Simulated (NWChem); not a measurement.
```csv
,SMILES,formula,geometry optimised at
A,[Zn]([NH2])[O][SiH3],ZnSiNH5O,PBE0/def2-SVP
B,ClB(Cl)F,BCl2F,PBE0/def2-SVP
C,[Ge]([F])([F])([F])[NH2],GeNH2F3,B3LYP/6-31G* (spherical d)
D,C/C([SiH3])=C/F,C3H7FSi,PBE0/def2-SVP
```

Question: Rank by dipole moment, lowest first, as NWChem gives it at PBE0/6-31G*. Flexible species stand in one conformer each, which need not be the lowest.

Answer: B (0.06 D), D (1.70 D), A (2.48 D), C (3.35 D)
